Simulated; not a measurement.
`CC(F)[TeH]` and `FC([SiH3])[TeH]` differ in one atom or group.

PBE0-D4/def2-TZVP geometries, multiplicity 1.

Elements past krypton have def2 core potentials.

```
                                                                                  property  `CC(F)[TeH]`
                                                     HOMO energy (ωB97M-V/def2-TZVPP) / eV         -8.43
                                                        HOMO energy (PBE0/def2-TZVPP) / eV         -6.30
                                                         HOMO energy (PBE/def2-TZVPP) / eV         -5.23
ideal-gas entropy at 298 K and 1 bar (rigid rotor, harmonic PBE0-D4/def2-TZVP) / J/(mol·K)           335
                                            zero-point energy (PBE0-D4/def2-TZVP) / kJ/mol         168.1
                                                         LUMO energy (PBE/def2-TZVPP) / eV         -1.77
```

**Question.** What does the change do to each property? (Best estimate.)

**Answer.** Computed: 
| property | `FC([SiH3])[TeH]` | shift |
| --- | --- | --- |
| HOMO energy (ωB97M-V/def2-TZVPP) / eV | -8.75 | -0.32 |
| HOMO energy (PBE0/def2-TZVPP) / eV | -6.63 | -0.33 |
| HOMO energy (PBE/def2-TZVPP) / eV | -5.59 | -0.36 |
| ideal-gas entropy at 298 K and 1 bar (rigid rotor, harmonic PBE0-D4/def2-TZVP) / J/(mol·K) | 350 | 15 |
| zero-point energy (PBE0-D4/def2-TZVP) / kJ/mol | 133.4 | -34.7 |
| LUMO energy (PBE/def2-TZVPP) / eV | -1.85 | -0.08 |

With PBE0 the HOMO falls by 0.33 eV and the LUMO falls by 0.10 eV, so the gap widens by about 0.23 eV. PBE moves the HOMO by -0.36 eV and ωB97M-V by -0.32 eV.

Spin–orbit coupling is left out; it splits and shifts lone-pair levels of the heavy atoms by tenths of an eV.

Positive LUMOs are unbound, so they and the gaps depend on the basis.

Wall-clock times of runs on species here (9 atoms): PBE0-D4/def2-TZVPP single point (2 runs), 2.5 to 3.7 s each; B97M-V/def2-TZVPP single point (2 runs), 6.5 to 7.5 s each; wB97M-V/def2-TZVPP single point (2 runs), 8 to 10 s each; PBE0-D4/def2-TZVP relaxation (2 runs), 27 to 33 s each; PBE0-D4/def2-TZVP vibrational analysis (2 runs), 2.1 to 2.8 min each. They ran on 4 threads of virtual AMD Turin. The hosts were shared with other jobs. The program was a development build.
